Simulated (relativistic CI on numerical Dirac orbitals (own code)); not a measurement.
## Rf¹⁴⁺: q coefficients and field-shift factors

Calculated at this level of theory: Dirac-Coulomb-Breit CI, orbitals from a KLI potential per configuration, derivatives by finite differences, unscaled Slater integrals, QED left out (own radial code, finite nucleus).

Configurations in the expansion (outside the closed core [Xe] 4f14 5d10 6p6): 5f⁴6s², 5f⁶, 5f⁵6s, 5f³6s²7s, 5f²6s²7s². Levels of other configurations are missing.

With x = (α/α₀)² − 1 an excitation energy changes as ω = ω₀ + qx; K = 2q/ω₀ is the relative enhancement. Terms are leading LS components, so labels can repeat. The field-shift factor is F = δν/δ⟨r²⟩ for the transition from the lowest level.

Lowest level 5f⁴6s² ⁵I4.

```csv
Level,ω₀ (cm⁻¹),q (cm⁻¹),K,F (GHz/fm²)
5f⁴6s² ³F2,20407.2,-4897,-0.48,1.14
5f⁴6s² ⁵I5,21898.4,24860,2.27,10.3
5f⁴6s² ⁵I6,34992.2,30460,1.74,13.7
5f⁴6s² ³G4,36134.5,18000,0.996,10.1
5f⁴6s² ⁵F1,37372.1,21890,1.17,11.4
5f⁴6s² ³K7,41132.2,26700,1.3,13.4
5f⁴6s² ⁵F3,42981.7,22090,1.03,12.2
5f⁴6s² ⁵G2,44228.6,21330,0.964,12.1
5f⁴6s² ³K8,45076.8,23680,1.05,13.1
5f⁴6s² ⁵G3,46237.3,21660,0.937,12.4
5f⁴6s² ⁵S2,48539.7,25300,1.04,13.8
5f⁴6s² ³P0,55286.6,-1644,-0.0595,5.83
5f⁴6s² ³G5,55325.2,26680,0.965,15.2
```

At this charge energies of transitions that change n are usually good to better than 1 %, and those within a shell (Δn = 0) to a few per cent. Terms inside the open d or f shell come out 10 to 20 % too wide with unscaled integrals. Levels and lines within the n = 5 or 6 shells can be off by up to 10 % or somewhat more, and those that change n by about 2 %, since core polarisation is missing.
